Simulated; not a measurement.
Coupled-cluster diagnostics for BC₇.

Geometry of the doublet (PBE-D4/def2-SVP):

```xyz
8

B    -0.197   -2.021   -0.408
C    -0.201   -0.279    1.408
C     0.217   -1.026   -1.400
C     0.152    0.258   -1.419
C     0.145    2.302    0.455
C    -0.076   -1.472    0.944
C    -0.108    0.985    0.916
C     0.068    1.253   -0.497
```

Correlated methods freeze 8 core orbitals. In CCSD on the charge 0 doublet the largest single amplitude is 0.26, so its Hartree–Fock determinant may place the open shell otherwise than the density functionals do. Another isomer (doublet) lies 1.29 eV lower at PBE0-D4/def2-TZVP; other spin states weren't run for this one.

Estimate the CCSD(T) correlation energy, the shares of MP2 and (T), T1 and the reference's ⟨S²⟩ for: charge 0, doublet, own geometry in def2-SVP; and the rough time on 4 threads of Arm Neoverse V2 on a shared host.


```csv
state,basis,correlation (eV),MP2 share (%),(T) share (%),T1,⟨S²⟩ (pure),wall time,remarks
"charge 0, doublet, own geometry",def2-SVP,-26.853,86.3,6.4,0.077,1.90 (0.75),38 s,"large T1 (0.077), spin-contaminated (⟨S²⟩ 1.90)"
```
Customary marks for T1 are 0.02 (closed shells), 0.045 (open shells) and about 0.05 (3d metals). T1 exceeds 0.02 in 1 of 1 rows and 0.045 in 1; the higher it lies, the less the single-reference result can be trusted.
